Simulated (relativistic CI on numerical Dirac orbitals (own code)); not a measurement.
One change at a time: Db XXXIII

Base calculation: Dirac-Coulomb-Breit CI, orbitals from a KLI potential per configuration, model QED (radiative potential, 1s self-energy scaled to tabulated hydrogen-like ionisation energies), unscaled Slater integrals.

CI space (outside the closed core [Kr] 4d10 4f14): 5s²5p⁶5d⁵, 5s²5p⁶5d⁴5f, 5s²5p⁵5d⁶, 5s²5p⁶5d³5f6s, 5s²5p⁶5d⁴6p, 5s²5p⁶5d³6s6p, 5s²5p⁶5d³6s², 5s²5p⁶5d²5f6s², 5s²5p⁶5d²6s²6p, 5p⁶5d⁷, 5p⁵5d⁸. Double excitations out of closed p, d and f shells are left out; levels of such configurations are missing from the list, as are those of other unlisted configurations, and high levels can miss mixing partners.

Variants: (1) QED terms removed; (2) only the first configuration. Shifts of the energy above 5s²5p⁶5d⁵ ²D5/2, in cm⁻¹, for the lowest level and the first level of each name with at least 55 % of one term (blank where a level changes its place among those of its configuration and J or its character, or is not in the variant):

```tsv
Level	Base	Δ(1)	Δ(2)
5s²5p⁶5d⁵ ²D5/2	0	0	0
5s²5p⁶5d⁵ ²D3/2	282791	-420	+270
5s²5p⁶5d⁵ ⁴G9/2	404464	-803	-269
5s²5p⁶5d⁵ ⁴D1/2	412982	-807	-262
5s²5p⁶5d⁵ ²I13/2	416098	-805	-275
5s²5p⁶5d⁵ ²G7/2	442137	-805	-274
5s²5p⁶5d⁵ ⁴F5/2	443827	-804	+60
5s²5p⁶5d⁵ ²P3/2	518543	-801	+113
5s²5p⁵5d⁶ ⁴H°13/2	1525119	+1766	
5s²5p⁵5d⁶ ⁴I°15/2	1555243	+1777
```

At this charge energies of transitions that change n are usually good to better than 1 %, and those within a shell (Δn = 0) to a few per cent. Terms inside the open d or f shell come out 10 to 20 % too wide with unscaled integrals.

Ionisation energy from the two ground configurations alone: base 1021.93 eV. The NIST ASD value (theoretical) is 1022 eV.

LS names give the leading component of a level, which can be under half, so a name can repeat, a term be missing and a line seem to break the LS rules.

Time and hardware: 3 timed runs behind this took 0.09 to 1.2 s of wall time each, on one thread of Arm Neoverse V2. The hosts were shared with other jobs, which can slow a run.
